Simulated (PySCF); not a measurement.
# Spin–spin coupling constants

Bonds (- single, = double, # triple, : aromatic): C1=C2 1.335 Å, C2-C3 1.493 Å, C3-Ge4 1.989 Å, C3-C5 1.518 Å, C5-F6 1.376 Å. C1 carries H7, H8; C2 carries H9; C3 carries H10; Ge4 carries H11, H12, H13; C5 carries H14, H15. Stereochemistry as in C=C[C@H]([GeH3])CF. H7 is cis to C3; H14 is pro-R; H15 is pro-S; H8 is trans to C3.

Indirect spin–spin couplings were computed at B3LYP/pcJ-1 (pcSseg-1 on Ge) (spin–dipole term only in couplings to heteroatoms) (PySCF) on a PBE0-D3(BJ)/def2-SVP structure, for the isolated molecule, without vibrational or relativistic corrections. Couplings are averaged over pairs made equivalent by symmetry, fast rotation or ring inversion, so a value needn't be that of the named pair in this geometry, while other rotamers aren't included; one pair stands for each set, and the list holds a selection of those of at least 1.5 Hz over up to four bonds. One-bond C–F couplings come out tens of Hz too large with common functionals.

Isotopes: 13C, 19F, 1H.

| pair | bonds | J (Hz) |
| --- | --- | --- |
| C1, C2 | 1 | 77.4 |
| C1, H7 | 1 | ? |
| C1, H8 | 1 | ? |
| C2, C3 | 1 | 43.6 |
| C2, H9 | 1 | 158.2 |
| C3, C5 | 1 | 40.1 |
| C3, H10 | 1 | 136.4 |
| C5, F6 | 1 | ? |
| C5, H14 | 1 | 153.3 |
| C5, H15 | 1 | 158.6 |
| C2, C5 | 2 | 1.9 |
| C3, F6 | 2 | ? |
| C3, H9 | 2 | ? |
| C3, H11 | 2 | 5.8 |
| F6, H14 | 2 | 51.7 |
| F6, H15 | 2 | 59.7 |
| H7, H8 | 2 | ? |
| H11, H12 | 2 | 11.4 |
| C1, H10 | 3 | 7.3 |
| C2, H11 | 3 | ? |
| C3, H7 | 3 | 7.6 |
| C3, H8 | 3 | 12.1 |
| H7, H9 | 3 | ? |
| H10, H15 | 3 | 8.5 |
| F6, H9 | 4 | -1.7 |
| F6, H11 | 4 | 7.4 |

**Question.** Estimate the withheld couplings, with signs.

**Answer.** 
- 1J(C1,H7) = 165.0 Hz (bond length 1.095 Å, sp2 carbon)
- 1J(C1,H8) = 170.1 Hz (bond length 1.093 Å, sp2 carbon)
- 1J(C5,F6) = -231.4 Hz (bond length 1.376 Å)
- 2J(C3,F6) = 24.9 Hz (angle at C5 111°)
- 2J(C3,H9) = 6.4 Hz (angle at C2 116°)
- 2J(H7,H8) = 2.1 Hz (angle at C1 117°)
- 3J(C2,H11) = 2.1 Hz (mean over equivalent pairs that range from 0.2 to 4.8 Hz in this conformer)
- 3J(H7,H9) = 18.0 Hz (dihedral angle 180°)

Relativistic effects of the heavier atoms present are left out.

Cost: the PySCF run behind this (15 atoms in its input) needed 68 s of wall time on one thread of Arm Neoverse V2, with a peak memory of 1.1 GiB. The host was shared, so the time is rough.
